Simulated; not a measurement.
Species: Cf15+. Configuration: [Hg] 5f3.

Calculated with a radial shooting solver on a logarithmic mesh with Libxc functionals: non-relativistic Kohn-Sham, TPSS, spin-polarised, spherical densities, point nucleus; open shells are filled with parallel spins first (spin-orbit coupling, left out, can overturn this in heavy ions); meta-GGA in the generalised Kohn-Sham scheme; relativity is left out, which matters for an element this heavy.

Energy parts (eV):
total: -809715.07
kinetic: 809577.71
electron-nucleus: -1897358.45
Hartree: 290887.42
exchange-correlation: -12821.75

Orbitals (lengths in bohr, moments of r in powers of bohr; r(max) is where P^2 peaks; r(90%) holds 90 % of the orbital's charge):
| orbital | occ. | eigenvalue (eV) | <r> | r(90%) | <1/r> | r(max) |
|---|---|---|---|---|---|---|
| 1s up | 1 | -114890.2 | 0.01542 | 0.0274 | 97.46 | 0.01024 |
| 1s down | 1 | -114890.2 | 0.01542 | 0.0274 | 97.46 | 0.01024 |
| 2s up | 1 | -20417.08 | 0.06439 | 0.0985 | 23.17 | 0.05531 |
| 2s down | 1 | -20417.05 | 0.06439 | 0.0985 | 23.17 | 0.05531 |
| 2p up | 3 | -19800.44 | 0.05426 | 0.0874 | 23.22 | 0.04278 |
| 2p down | 3 | -19800.42 | 0.05426 | 0.0874 | 23.22 | 0.04278 |
| 3s up | 1 | -5465.659 | 0.1595 | 0.232 | 9.180 | 0.1489 |
| 3s down | 1 | -5464.842 | 0.1595 | 0.232 | 9.181 | 0.1488 |
| 3p up | 3 | -5160.809 | 0.1510 | 0.224 | 9.146 | 0.1393 |
| 3p down | 3 | -5160.065 | 0.1510 | 0.224 | 9.146 | 0.1393 |
| 3d up | 5 | -4593.206 | 0.1305 | 0.201 | 9.102 | 0.1083 |
| 3d down | 5 | -4592.660 | 0.1305 | 0.201 | 9.103 | 0.1083 |
| 4s up | 1 | -1632.642 | 0.3359 | 0.477 | 4.218 | 0.3216 |
| 4s down | 1 | -1632.458 | 0.3359 | 0.477 | 4.218 | 0.3217 |
| 4p up | 3 | -1488.515 | 0.3343 | 0.480 | 4.144 | 0.3178 |
| 4p down | 3 | -1488.282 | 0.3343 | 0.480 | 4.144 | 0.3178 |
| 4d up | 5 | -1219.748 | 0.3281 | 0.482 | 4.004 | 0.3044 |
| 4d down | 5 | -1219.390 | 0.3280 | 0.482 | 4.003 | 0.3044 |
| 4f up | 7 | -845.9564 | 0.3100 | 0.474 | 3.793 | 0.2548 |
| 4f down | 7 | -845.2868 | 0.3099 | 0.474 | 3.793 | 0.2549 |
| 5s up | 1 | -568.6470 | 0.6711 | 0.939 | 2.028 | 0.6466 |
| 5s down | 1 | -566.0387 | 0.6703 | 0.938 | 2.032 | 0.6457 |
| 5p up | 3 | -509.3751 | 0.6916 | 0.974 | 1.950 | 0.6614 |
| 5p down | 3 | -506.6285 | 0.6907 | 0.973 | 1.954 | 0.6602 |
| 5d up | 5 | -403.4058 | 0.7401 | 1.06 | 1.786 | 0.6945 |
| 5d down | 5 | -400.4269 | 0.7393 | 1.06 | 1.789 | 0.6928 |
| 5f up | 3 | -272.2340 | 0.8547 | 1.26 | 1.495 | 0.7684 |
| 5f down | 0 | -269.1098 | 0.8558 | 1.26 | 1.495 | 0.7674 |
| 6s up | 1 | -263.0782 | 1.254 | 1.73 | 1.059 | 1.237 |
| 6s down | 1 | -260.9757 | 1.260 | 1.74 | 1.052 | 1.240 |
| 6p up | 0 | -239.6678 | 1.316 | 1.82 | 1.007 | 1.294 |
| 6p down | 0 | -237.7886 | 1.323 | 1.83 | 0.9993 | 1.298 |
| 7s up | 0 | -154.5210 | 2.053 | 2.80 | 0.6510 | 2.121 |
| 7s down | 0 | -153.7830 | 2.061 | 2.81 | 0.6486 | 2.130 |

The highest occupied level is 6s down at -260.98 eV. The configuration is held as typed, so some empty levels lie below it. The density falls to 0.001 e/bohr^3 at r = 2.31 bohr.

Run time: the run behind this needed 0.23 s on one thread (processor not recorded).
